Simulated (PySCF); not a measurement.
H₆BP, charge +1, doublet, at a GFN2-xTB geometry (a state made from the parent by changing its charge; the spin is typed, not shown lowest).

The PySCF input:
```python
from pyscf import gto, scf

mol = gto.M(
    atom='''
B     0.452468    1.031752    0.709243
H     1.556634    1.120764    1.166773
H     0.547867    1.946340   -0.053854
H    -0.125136    0.998201    1.754775
P    -0.199921   -0.436466   -0.303201
H     0.470160   -0.696380   -1.479839
H    -1.504052   -0.327519   -0.731364
H    -0.208990   -1.653179    0.345310
''',
    basis='def2-sv(p)',
    charge=1,
    spin=1,
    verbose=4,
)

mf = scf.UHF(mol)
mf.kernel()
mf.analyze()
```

What does this run give for the <S^2>, HOMO energy, total energy, nuclear repulsion energy, number of basis functions?


| Item | Result |
|---|---|
| <S^2> | 0.768 |
| HOMO energy | -18.93 eV |
| total energy | -368.3865 Eh |
| nuclear repulsion energy | 59.8538 Eh |
| number of basis functions | 44 |

These values belong to the state on which the SCF converged, which isn't shown to be the lowest.
